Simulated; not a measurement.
Values are calculated unless marked as measured or tabulated.
All-electron atom: Ti+ in [Ar] 3d2 4s1.

Level of theory: Dirac Kohn-Sham, PBEsol, spin-unpolarised, spherical densities, finite nucleus; open shells fill j = l - 1/2 first; Fermi nuclear charge, rms radius 3.5921 fm (a radial shooting solver on a logarithmic mesh with Libxc functionals).

Energy parts (eV):
total: -23193.288
kinetic: 23416.661
electron-nucleus: -55054.286
Hartree: 9554.325
exchange-correlation: -1109.989

Orbitals (lengths in bohr, moments of r in powers of bohr):
| orbital | occ. | eigenvalue (eV) | <r^2> | <r> |
|---|---|---|---|---|
| 1s1/2 | 2 | -4869.428 | 0.006523 | 0.06964 |
| 2s1/2 | 2 | -543.3191 | 0.1251 | 0.3251 |
| 2p1/2 | 2 | -454.8732 | 0.1026 | 0.2883 |
| 2p3/2 | 4 | -449.1102 | 0.1044 | 0.2909 |
| 3s1/2 | 2 | -69.7150 | 1.173 | 1.008 |
| 3p1/2 | 2 | -46.4893 | 1.378 | 1.081 |
| 3p3/2 | 4 | -45.8307 | 1.399 | 1.089 |
| 3d3/2 | 2 | -11.4018 | 3.019 | 1.517 |
| 3d5/2 | 0 | -11.3531 | 3.038 | 1.521 |
| 4s1/2 | 1 | -10.3467 | 11.51 | 3.181 |

The highest occupied level is 4s1/2 at -10.347 eV. The configuration is held as typed, so some empty levels lie below it. The density falls to 0.001 e/bohr^3 at r = 4.19 bohr.

Cost: the calculation behind this needed 0.08 s on one thread (processor not recorded).
